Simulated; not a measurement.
Consider the ligand exchange at the Si–N bond: `[AlH2][O]/C=N\[SiH3]` + `N=C(O)CO` → `OC/C(O)=N\[SiH3]` + `N=C[O][AlH2]`.

Program: an electronic-structure code. Geometries: PBE0-D4/def2-TZVP. ΔE: electronic, gas phase. CCSD(T)/CBS adds triple-zeta CCSD(T) − MP2 to the extrapolated MP2 energy (def2 sets, frozen cores). Double bonds are as drawn, so ΔE can hold a change between cis and trans. Functionals use def2-TZVPP. One conformer a species, not always the lowest.

`[AlH2][O]/C=N\[SiH3]`:

Cartesian coordinates in Å:
```
Al 0.272 2.485 0.610
O 0.061 0.839 0.171
C -0.716 0.214 -0.730
N -0.747 -1.022 -0.923
Si 0.228 -2.162 -0.040
H 1.323 2.742 1.749
H -0.592 3.561 -0.156
H -1.351 0.893 -1.313
H -0.068 -2.121 1.419
H -0.090 -3.518 -0.548
H 1.682 -1.910 -0.240
```

`N=C(O)CO`:

```xyz
10

N    -0.032   -0.300    1.763
C     0.154    0.100    0.583
O     0.840    1.236    0.353
C    -0.247   -0.551   -0.715
O    -0.700    0.360   -1.679
H    -0.577   -1.155    1.785
H     1.073    1.599    1.219
H    -1.056   -1.257   -0.526
H     0.621   -1.124   -1.077
H    -0.077    1.093   -1.705
```

`OC/C(O)=N\[SiH3]`:

Cartesian coordinates in Å:
```
O 0.281 0.491 -1.642
C -0.543 -0.579 -1.285
C -0.637 -0.786 0.208
O -1.422 -1.849 0.462
N -0.107 -0.125 1.131
Si 0.882 1.289 1.122
H 1.200 0.238 -1.524
H -1.547 -0.360 -1.658
H -0.237 -1.526 -1.746
H -1.464 -1.929 1.425
H 2.155 1.104 0.362
H 1.269 1.545 2.533
H 0.169 2.488 0.612
```

`N=C[O][AlH2]`:

Cartesian coordinates in Å:
```
N 0.981 0.399 1.620
C 1.027 -0.449 0.692
O 0.088 -0.747 -0.216
Al -1.054 0.098 -1.165
H 0.095 0.904 1.630
H 1.920 -1.066 0.578
H -2.012 -0.815 -2.013
H -1.046 1.676 -1.125
```

| level | ΔE (eV) |
| --- | --- |
| PBE0-D4 | -0.05 |
| SCS-MP2/def2-TZVPP | -0.02 |
| CCSD/def2-TZVPP | -0.02 |
| SCS-MP2/def2-QZVPP | -0.02 |

Q: What does CCSD(T)/CBS give? (An estimate is asked.)

A: The calculation gave: -0.04 eV. The listed levels differ from it by -0.01, 0.02, 0.02, 0.02 eV.

Largest T1 diagnostic among the species: 0.015.

The D4 term adds −0.03 eV with B3LYP and −0.02 eV with PBE0; it sums over pairs of atoms, weighted by their polarisabilities, and B3LYP, whose exchange is more repulsive, gets the larger term. In def2-TZVPP, CCSD(T) changes the Hartree–Fock value by −0.03 eV (the triples alone add −0.01 eV) and MP2 changes it by −0.03 eV.

B3LYP here is the variant with VWN-RPA as its local correlation; programs differ in this.

CCSD(T)/CBS has its own doubt, a few kJ/mol and more with outer-core shells, so smaller differences from it don't rank the levels.

Wall times of runs on species here (8 to 13 atoms): PBE0-D4/def2-TZVPP single point (4 runs), 1.9 to 7 s each on 2 to 4 threads, plus one NVIDIA H100 GPU for one of the runs; MP2/def2-QZVPP single point (4 runs), 9 to 37 s each on 2 to 4 threads, plus one NVIDIA H100 GPU for one of the runs; PBE0-D4/def2-TZVP relaxation (4 runs), 28 s to 1.9 min each on 2 to 4 threads, plus one NVIDIA H100 GPU for one of the runs; CCSD(T)/def2-TZVPP single point (4 runs), 10 s to 3.8 min each on 2 to 4 threads, plus one NVIDIA H100 GPU for one of the runs; PBE0-D4/def2-TZVP vibrational analysis, 99 s on 2 threads. They ran on various AMD EPYC and Arm Neoverse processors. The hosts and some GPUs were shared with other jobs. The program was a development build.
